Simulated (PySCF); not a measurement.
# A series of derivatives of C1CN[SiH2]N1

Parent skeleton `[CH2:1]1[CH2:2][NH:3][SiH2:4][NH:5]1`; one hydrogen on atom 1 is replaced by X. Hydrogens on one atom are averaged.

[PySCF 2.14.0 with density-fitted response routines: shielding tensors at PBE0/pcSseg-1 (GIAO); GFN2-xTB structure; no relativistic terms; averaged over atoms made equivalent by symmetry, fast rotation or ring inversion; one conformer; no solvent]

Shifts are taken against calculated references (same method and geometry level): TMS for ¹³C (186.93 ppm), ²⁹Si (349.16 ppm), ¹H (31.72 ppm); NH3 for ¹⁵N (267.73 ppm).

Parent (X = H): C1 47.7, C2 47.7, N3 20.5, Si4 -26.6, N5 20.5, H(C1) 3.38, H(C2) 3.38, H(Si4) 5.28 ppm. Effects are Δδ = δ(X) − δ(H), positive for deshielding.

Known members:
```tsv
X	C1	C2	N3	Si4	N5	H(C1)	H(C2)	H(Si4)
ethynyl	+0.0	+6.0	-3.7	+0.5	+19.9	+0.89	+0.24	+0.04
```

Four more derivatives gave (Δδ, ppm):
```json
{"compound": "1", "C1": "+6.8", "C2": "+5.3", "N3": "+0.3", "Si4": "+2.7", "N5": "+24.3", "H(C1)": "+0.64", "H(C2)": "-0.19", "H(Si4)": "+0.07"}
{"compound": "2", "C1": "+12.9", "C2": "+6.8", "N3": "+0.2", "Si4": "+2.4", "N5": "+13.2", "H(C1)": "-0.14", "H(C2)": "-0.22", "H(Si4)": "+0.08"}
{"compound": "3", "C1": "+0.4", "C2": "+6.3", "N3": "-3.6", "Si4": "+0.2", "N5": "+21.1", "H(C1)": "+0.86", "H(C2)": "+0.18", "H(Si4)": "+0.03"}
{"compound": "4", "C1": "+19.4", "C2": "+1.0", "N3": "+0.2", "Si4": "+3.1", "N5": "+11.1", "H(C1)": "-0.11", "H(C2)": "-0.17", "H(Si4)": "+0.11"}
```

Their substituents are C2H5, CH2SiH3, propynyl, tBu. Which is which?

Results:

1: X = CH2SiH3 ([SiH3]C[C@@H]1CN[SiH2]N1); 2: X = C2H5 (CC[C@H]1CN[SiH2]N1); 3: X = propynyl (CC#C[C@H]1CN[SiH2]N1); 4: X = tBu (CC(C)(C)[C@H]1CN[SiH2]N1).

Experimental scales use liquid or dissolved standards, which lie at an offset from isolated NH3 (liquid NH3: subtract about 20 ppm).

Run times: 6 timed runs behind this (PBE0/pcSseg-1 NMR shielding; inputs of 13 to 25 atoms) took 12 to 57 s of wall time each (median 45 s), on one thread of various AMD EPYC and Arm Neoverse processors. The hosts were shared with other jobs.
